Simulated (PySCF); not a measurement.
Excitations are Tamm–Dancoff values on a coarser integration grid. The basis has no diffuse functions, so Rydberg states are missing or too high.

Cartesian coordinates (Å):
```xyz
8

C      1.5338    -0.4282     0.2055
C      0.2503    -0.1857    -0.0309
Si    -1.0749     0.9375    -0.5049
Si    -1.2168    -1.3186    -0.6167
H      1.9432    -1.4364     0.1858
H      2.2404     0.3649     0.4361
H     -1.5314     2.2000     0.1497
H     -2.1231    -0.1515     0.2122
```
Charge 0, spin multiplicity 1.

Q: Estimate the S1 oscillator strength, T1 excitation (TDA) and HOMO–LUMO gap that B3LYP-D3(BJ)/def2-TZVP // PBE0-D4/def2-TZVP (PySCF) returns for this input.

A: 
```yaml
S1 oscillator strength: 0.021
T1 excitation (TDA): 1.70 eV
HOMO–LUMO gap: 3.34 eV
```
